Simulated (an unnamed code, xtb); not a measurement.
# Relative energy of two isomers of C4H8F2O

Structure a: `CC(C)(O)C(F)F`, a singlet. Structure b: `CC(C)OC(F)F`, a singlet. Both are isolated molecules in the gas phase, relaxed with PBE-D3(BJ)/def2-SVP; the shapes shown needn't be the lowest conformers.

a (Å):

```yaml
atoms:
  - { symbol: C, position_ang: [-1.7429, 0.0884, 0.3697] }
  - { symbol: C, position_ang: [-0.7498, -0.9144, -0.2386] }
  - { symbol: C, position_ang: [0.6412, -0.7811, 0.3764] }
  - { symbol: C, position_ang: [-0.6784, -0.6842, -1.7615] }
  - { symbol: F, position_ang: [0.2602, -1.4812, -2.3434] }
  - { symbol: F, position_ang: [-1.9006, -1.0255, -2.3094] }
  - { symbol: O, position_ang: [-1.1759, -2.2519, -0.0073] }
  - { symbol: H, position_ang: [-2.7382, -0.0114, -0.1080] }
  - { symbol: H, position_ang: [-1.4056, 1.1378, 0.2445] }
  - { symbol: H, position_ang: [-1.8507, -0.1208, 1.4511] }
  - { symbol: H, position_ang: [0.5788, -0.9706, 1.4653] }
  - { symbol: H, position_ang: [1.3219, -1.5274, -0.0737] }
  - { symbol: H, position_ang: [1.0577, 0.2333, 0.2179] }
  - { symbol: H, position_ang: [-1.9803, -2.3782, -0.5481] }
  - { symbol: H, position_ang: [-0.4650, 0.3751, -2.0359] }
```

b (Å):

```xyz
15

C    -0.9499    1.0759    0.0709
C    -0.6890   -0.4212   -0.0132
C    -1.8961   -1.2662    0.3877
C     0.5019   -1.7677   -1.5802
F    -0.2153   -2.9461   -1.5844
F     1.0640   -1.6422   -2.8018
O    -0.3015   -0.6911   -1.3819
H    -1.7819    1.3573   -0.6056
H    -0.0512    1.6491   -0.2279
H    -1.2281    1.3637    1.1037
H     0.1768   -0.6810    0.6439
H    -2.7532   -1.0449   -0.2798
H    -2.1965   -1.0386    1.4301
H    -1.6726   -2.3468    0.3129
H     1.3004   -1.8721   -0.8026
```

Quicker runs give these differences E(b) − E(a): GFN2-xTB −0.203 eV; HF/STO-3G −0.361 eV (at GFN2-xTB geometries); r2SCAN-D4/def2-SVP −0.039 eV (at GFN2-xTB geometries).

Task: Estimate E(b) − E(a) at the level CCSD(T)/def2-SVP + ΔMP2/def2-TZVPP.

Result: Not settled: CCSD(T)/def2-SVP + ΔMP2/def2-TZVPP gives E(b) − E(a) = +0.071 eV, but this leans on the basis-set step: CCSD(T) alone gives +0.002 eV.

Level by level:

```csv
level,geometry,E(b) − E(a) (eV),departure from the last row (eV),"job, with rough time for the two"
GFN2-xTB,GFN2-xTB,−0.203,−0.274,optimisation
HF/STO-3G,GFN2-xTB,−0.361,−0.431,"single point, 0.42 s"
r2SCAN-D4/def2-SVP,GFN2-xTB,−0.039,−0.110,"single point, 2.6 s"
PBE-D3(BJ)/def2-SVP,PBE-D3(BJ)/def2-SVP,−0.061,−0.132,"optimisation, 17 s"
HF/def2-SVP,PBE-D3(BJ)/def2-SVP,−0.145,−0.216,part of the CCSD(T) run
MP2/def2-SVP,PBE-D3(BJ)/def2-SVP,+0.022,−0.048,part of the CCSD(T) run
CCSD(T)/def2-SVP,PBE-D3(BJ)/def2-SVP,+0.002,−0.069,single point
CCSD(T)/def2-SVP + ΔMP2/def2-TZVPP,PBE-D3(BJ)/def2-SVP,+0.071,,"single point, 43 s"
```

As drawn, b has 1 C–O, 1 C–H in place of 1 C–C, 1 O–H.

GFN2-xTB, HF/STO-3G, r2SCAN-D4/def2-SVP, PBE-D3(BJ)/def2-SVP, HF/def2-SVP put the two in the other order. CCSD(T)/def2-SVP finds them nearly level. The largest departure from CCSD(T)/def2-SVP + ΔMP2/def2-TZVPP is that of HF/STO-3G, 0.431 eV. The last row adds to CCSD(T) the change of the MP2 difference between the two basis sets, here +0.069 eV.

With thermal terms from frequencies at re-optimised GFN2-xTB minima (ideal gas, soft modes damped towards free rotors, one conformer each, 298.15 K, 1 atm): the zero-point term adds +0.018 eV; ΔH is +0.084 and ΔG +0.074 eV.

The correlated steps freeze 7 core orbitals. Run with the unnamed code, xtb 6.7.1; the last row on 4 threads of Intel(R) Xeon(R) Platinum 8375C CPU @ 2.90GHz (Ice Lake) on a shared host.

Wall-clock times with 15 atoms in the input: unnamed code (10 runs), 0.2 to 16 s each. They ran on 4 threads of Intel Xeon Platinum 8375C (Ice Lake). The machines were shared with other jobs. The unnamed code was a development build.
